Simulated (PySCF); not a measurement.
Molecule: SMILES CC(C)(C)[SiH2][PH3+], [C4H14PSi]+.

Numbering as in the mapped SMILES `[CH3:1][C:2]([CH3:3])([CH3:4])[SiH2:5][PH3+:6]`. Each H is labelled by its parent atom.

Geometry PBE0-D3(BJ)/def2-SVP throughout; GIAO in PySCF, gas phase, one conformer, non-relativistic; equivalent atoms averaged; functional PBE0.

For orientation, def2-TZVP gives these shifts δ (against TMS, H3PO4 at the same level): C1/C3/C4 27.2, C2 24.8, Si5 -34.7, P6 -171.2, H(Si5) 5.10, H(P6) 5.20, H(C1)/H(C3)/H(C4) 1.36 ppm.

A run gave: C1/C3/C4 27.4, C2 25.0, Si5 -27.2, P6 -156.6, H(Si5) 4.90, H(P6) 4.88, H(C1)/H(C3)/H(C4) 1.37 ppm (shifts δ (against TMS, H3PO4 at the same level)).

Q: Which basis set was used in that run?
A. pcSseg-1
B. pcSseg-0
C. def2-SVP
D. 6-31G
E. cc-pVDZ

A: E. P6 tells them apart best: cc-pVDZ gives -156.6, pcSseg-0 gives -326.0, def2-SVP gives -165.8, pcSseg-1 gives -179.8, 6-31G gives -223.4 ppm.

Cost: 6 timed runs behind this (inputs of 20 atoms) took 10 to 51 s of wall time each (median 22 s), on one thread (processor not recorded). Among them: PBE0/pcSseg-0 NMR shielding, 10 s; PBE0/def2-TZVP NMR shielding, 51 s. The times give a sense of scale, and aren't a controlled comparison.
